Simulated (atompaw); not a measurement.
## At (Z = 85): PAW (atompaw) pseudisation with PBE, scalar-relativistic reference atom.

| Property | Result |
| --- | --- |
| Element | astatine (At) |
| Generator | atompaw 4.2.0.5 |
| Type | PAW |
| Functional | PBE |
| Relativity | scalar-relativistic |
| Frozen core | [Kr] 4d10 4f14 |
| Valence charge | 25 |
| Reference configuration | 5s2 5p6 5d10 6s2 6p5 |
| Partial waves | 5s (bound): rc 1.30 bohr; 6s (bound): rc 1.75 bohr; 5p (bound): rc 1.60 bohr; 6p (bound): rc 1.44 bohr; 5d (bound): rc 1.35 bohr; 5d channel at -2.2 Ry: rc 1.35 bohr |
| Local potential | troulliermartins scheme with l = 3 at 0 Ry, radius 1.25 bohr |
| Core correction | smooth core density matched at 1.60 bohr |
| Augmentation charge | besselshape compensation charge, radius 1.70 bohr; PAW radius 1.75 bohr; waves and projectors: custom polynom2 7 10 vanderbiltortho |

Poles of the logarithmic derivatives, all-electron (AE) and pseudo (PS). s: poles at -13.6, 4.7 (AE) and -13.6, 3.0 (PS) Ry. p: poles at -8.3 (AE) and -8.3 (PS) Ry. d: poles at -2.0 (AE) and -2.0 (PS) Ry. Test radius 1.76 bohr.

* Cutoffs needed: over 300 Ry and over 300 Ry (the cutoffs (Ry, on a coarse ladder) from which the occupation-weighted sum of valence levels, in a spherical-Bessel basis at the reference potential, stays within 10 and 1 mRy of its value at 400 Ry)
* Ghost test: no extra level below or beside the all-electron valence levels (s, p, d, f tested) (spherical-Bessel basis up to 400 Ry, 20 bohr box)
* Lowest eigenvalue of the overlap operator: 0.46 (s channel)
* Overlap eigenvalues printed by atompaw (projector basis): 0.0359, 0.435, 4.51, 50.9, 231, 1.18e+04
* Share of each valence orbital outside the PAW sphere: 5s 0 %, 6s 59 %, 5p 1 %, 6p 84 %, 5d 8 %

Timing: the atompaw run behind this took 9.7 s on one thread (processor not recorded).
